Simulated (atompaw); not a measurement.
How hard is this europium PAW (atompaw) potential?

```json
{
 "Element": "Eu",
 "Generator": "atompaw 4.2.0.5",
 "Type": "PAW",
 "Functional": "PBE",
 "Relativity": "scalar-relativistic",
 "Frozen core": "[Kr] 4d10 5s2",
 "Valence charge": "15",
 "Reference configuration": "4f7 5p6 5d0 6s2 6p0",
 "Partial waves": "6s (bound): rc 3.00 bohr; 6s channel at 0.55 Ry: rc 3.00 bohr; 5p (bound): rc 2.10 bohr; 6p (bound, empty): rc 3.00 bohr; 5d (bound, empty): rc 3.00 bohr; 5d channel at 2 Ry: rc 3.00 bohr; 4f (bound): rc 1.55 bohr; 4f channel at 0.85 Ry: rc 1.55 bohr",
 "Local potential": "troulliermartins scheme with l = 4 at -0.5 Ry, radius 2.45 bohr",
 "Core correction": "smooth core density matched at 2.60 bohr",
 "Augmentation charge": "sinc compensation charge, radius 2.85 bohr; PAW radius 3.00 bohr; waves and projectors: custom polynom vanderbiltortho"
}
```

The pseudo-atom Hamiltonian at the reference potential is diagonalised in spherical Bessel functions j_l(qr) that vanish at 20 bohr, with q² up to the cutoff. All-electron valence levels (Ry): 6s -0.2663, 5p -1.7474, 6p -0.0879, 5d -0.1145, 4f -0.1998.

Task: How do the lowest levels (Ry) of each channel move with the cutoff, and are there ghosts?

Result:

```json
{"cutoff (Ry)": "8", "s #1": "-3.8290", "s #2": "-0.2662", "s #3": "0.0013", "p #1": "-1.5880", "p #2": "-0.0878", "p #3": "0.0469", "d #1": "-0.1125", "f #1": "0.0921", "Σ f·Δε (mRy)": "2999.8"}
{"cutoff (Ry)": "12", "s #1": "-3.8470", "s #2": "-0.2663", "s #3": "0.0012", "p #1": "-1.7387", "p #2": "-0.0878", "p #3": "0.0469", "d #1": "-0.1142", "f #1": "0.0921", "Σ f·Δε (mRy)": "2095.0"}
{"cutoff (Ry)": "18", "s #1": "-3.8481", "s #2": "-0.2663", "s #3": "0.0012", "p #1": "-1.7469", "p #2": "-0.0879", "p #3": "0.0469", "d #1": "-0.1145", "f #1": "0.0920", "Σ f·Δε (mRy)": "2045.8"}
{"cutoff (Ry)": "25", "s #1": "-3.8481", "s #2": "-0.2663", "s #3": "0.0012", "p #1": "-1.7472", "p #2": "-0.0879", "p #3": "0.0469", "d #1": "-0.1145", "f #1": "0.0919", "Σ f·Δε (mRy)": "2042.5"}
{"cutoff (Ry)": "35", "s #1": "-3.8482", "s #2": "-0.2663", "s #3": "0.0012", "p #1": "-1.7474", "p #2": "-0.0879", "p #3": "0.0469", "d #1": "-0.1145", "f #1": "-0.1337", "Σ f·Δε (mRy)": "462.5"}
{"cutoff (Ry)": "50", "s #1": "-3.8482", "s #2": "-0.2663", "s #3": "0.0012", "p #1": "-1.7474", "p #2": "-0.0879", "p #3": "0.0469", "d #1": "-0.1145", "f #1": "-0.1955", "Σ f·Δε (mRy)": "30.2"}
{"cutoff (Ry)": "60", "s #1": "-3.8482", "s #2": "-0.2663", "s #3": "0.0012", "p #1": "-1.7474", "p #2": "-0.0879", "p #3": "0.0469", "d #1": "-0.1145", "f #1": "-0.1959", "Σ f·Δε (mRy)": "27.0"}
{"cutoff (Ry)": "80", "s #1": "-3.8482", "s #2": "-0.2663", "s #3": "0.0012", "p #1": "-1.7474", "p #2": "-0.0879", "p #3": "0.0469", "d #1": "-0.1145", "f #1": "-0.1990", "Σ f·Δε (mRy)": "5.3"}
{"cutoff (Ry)": "100", "s #1": "-3.8482", "s #2": "-0.2663", "s #3": "0.0012", "p #1": "-1.7474", "p #2": "-0.0879", "p #3": "0.0469", "d #1": "-0.1145", "f #1": "-0.1995", "Σ f·Δε (mRy)": "2.1"}
{"cutoff (Ry)": "120", "s #1": "-3.8482", "s #2": "-0.2663", "s #3": "0.0012", "p #1": "-1.7474", "p #2": "-0.0879", "p #3": "0.0469", "d #1": "-0.1145", "f #1": "-0.1996", "Σ f·Δε (mRy)": "0.9"}
{"cutoff (Ry)": "160", "s #1": "-3.8482", "s #2": "-0.2663", "s #3": "0.0012", "p #1": "-1.7474", "p #2": "-0.0879", "p #3": "0.0469", "d #1": "-0.1145", "f #1": "-0.1997", "Σ f·Δε (mRy)": "0.3"}
{"cutoff (Ry)": "400", "s #1": "-3.8482", "s #2": "-0.2663", "s #3": "0.0012", "p #1": "-1.7474", "p #2": "-0.0879", "p #3": "0.0469", "d #1": "-0.1145", "f #1": "-0.1998", "Σ f·Δε (mRy)": "0.0"}
```

Result: ghost state, extra bound levels that the all-electron valence spectrum of the same l lacks: s at -52.4 eV (a true bound ghost makes a file unfit for plane-wave use); 10 mRy is reached at 80 Ry and 1 mRy at 120 Ry.

The atompaw run behind this took 30 s of wall time on one thread (processor not recorded).
